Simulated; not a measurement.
`C[Se][Al]([F])[F]` + H–F → `[F][Al]([F])[F]` + `C[SeH]`  (ligand exchange at the Al–Se bond)

Calculated with an electronic-structure code (gas phase, PBE0-D4/def2-TZVP geometries, no zero-point term in ΔE). CBS: MP2 limit from def2 TZ/QZ plus the TZ coupled-cluster correction, frozen cores. This one scheme is used for every species. Functionals use def2-TZVPP. B3LYP here is the variant with VWN-RPA as its local correlation; programs differ in this. HSE06 is defined as in plane-wave codes. For Se outer-core shells are correlated without core-valence functions, which leaves a few kJ/mol of doubt a bond. Scalar relativity is left out up to krypton. Each species was taken in one conformer, which may not be the lowest.

`C[Se][Al]([F])[F]`:

Cartesian coordinates in Å:
```
C -0.713 0.165 1.243
Se -1.284 0.045 -0.638
Al 0.780 -0.197 -1.563
F 0.975 -0.347 -3.182
F 2.113 -0.226 -0.603
H -1.018 1.137 1.622
H 0.364 0.052 1.331
H -1.217 -0.629 1.790
```

H–F:

Z-matrix (Å, degrees):
```
F
H 1 0.920
```

`[F][Al]([F])[F]`:

```xyz
4

F    -1.494    0.080   -0.643
Al    0.000    0.000    0.000
F     1.160   -0.873   -0.740
F     0.335    0.793    1.383
```

`C[SeH]`:

```xyz
6

C     0.013   -0.546   -0.016
Se    0.357    1.251   -0.689
H     0.525   -0.704    0.930
H     0.417   -1.227   -0.763
H    -1.056   -0.717    0.087
H    -0.256    1.944    0.451
```

```tsv
level	ΔE (kJ/mol)	difference from CCSD(T)/CBS
LDA (SPW92)	-49.0	8.9
PBE-D4	-48.6	9.3
BLYP-D4	-62.0	-4.1
B97M-V	-67.6	-9.7
PBE0-D4	-48.8	9.1
B3LYP-D4	-61.2	-3.3
ωB97X-V	-62.1	-4.2
ωB97M-V	-60.8	-2.9
HSE06	-52.7	5.2
MP2/def2-SVP	-68.8	-10.9
CCSD/def2-SVP	-72.1	-14.2
CCSD(T)/def2-SVP	-69.7	-11.8
MP2/def2-TZVPP	-60.7	-2.8
SCS-MP2/def2-QZVPP	-65.9	-8.0
MP2/CBS(def2)	-56.2	1.7
CCSD/CBS(def2)	-61.3	-3.4
CCSD(T)/CBS	-57.9	0
```

Largest T1 diagnostic among the species: 0.013.

The D4 term adds +8.2 kJ/mol with B3LYP and +4.6 kJ/mol with PBE0; it sums over pairs of atoms, weighted by their polarisabilities, and B3LYP, whose exchange is more repulsive, gets the larger term. At CCSD(T), def2-SVP lies −11.8 kJ/mol from the extrapolated value and def2-TZVPP −4.6 kJ/mol.

CCSD(T)/CBS has its own doubt, a few kJ/mol and more with outer-core shells, so smaller differences from it don't rank the levels.

Wall-clock times of runs on species here (2 to 8 atoms): BLYP-D4/def2-TZVPP single point (4 runs), 0.15 to 1.9 s each; PBE0-D4/def2-TZVPP single point (4 runs), 0.15 to 3 s each; wB97X-V/def2-TZVPP single point (4 runs), 0.4 to 7.5 s each; wB97M-V/def2-TZVPP single point (4 runs), 0.55 to 11 s each; CCSD(T)/def2-QZVPP single point (2 runs), 0.75 to 22 s each; PBE0-D4/def2-TZVP vibrational analysis (3 runs), 1.2 s to 2 min each. They ran on 2 to 4 threads of AMD EPYC 9R45 or Arm Neoverse V1 (where recorded). Some hosts were shared, so the times are rough. The program was a development build.
